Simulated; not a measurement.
These are the eigenvalues of the occupied orbitals of an atom or ion with whole-number occupations (Ry). Calculated with a radial shooting solver on a logarithmic mesh with Libxc functionals: scalar-relativistic Kohn-Sham, MS2 meta-GGA, spin-polarised, spherical densities, finite nucleus; meta-GGA in the generalised Kohn-Sham scheme; Fermi nuclear charge, rms radius of each element as measured or else 0.836 A^(1/3) + 0.57 fm.

1s up: -9222.012
1s down: -9222.012
2s up: -1746.748
2s down: -1746.746
2p up: -1434.712
2p down: -1434.710
3s up: -445.9323
3s down: -445.8943
3p up: -359.8130
3p down: -359.7675
3d up: -288.5793
3d down: -288.5393
4s up: -115.9574
4s down: -115.9295
4p up: -87.80968
4p down: -87.78500
4d up: -60.65459
4d down: -60.62080
4f up: -32.41761
4f down: -32.35989
5s up: -25.99550
5s down: -25.84305
5p up: -17.23272
5p down: -17.02876
5d up: -8.27933
5d down: -8.00962
6s up: -3.81238
6s down: -3.55167
6p up: -1.76031
6p down: -1.56734
7s up: -0.30096
5f up: -0.27845
7s down: -0.26604

Which element is it, and in what charge state? The configuration may be excited. Open shells, if any, are filled with parallel spins first.

Answer. Z = 95, americium, charge 0: Am in [Rn] 5f7 7s2. The list shows which subshells hold electrons but not how many an open one holds; the 1s level, -4611 hartree, gives Z - s = 96.0 by -(Z - s)^2/2, which with screening and relativity narrows Z to a few neighbours, and the depths of the outer levels then fix element, charge and occupations together.

The calculation behind this took 0.68 s of wall time on one thread (processor not recorded).
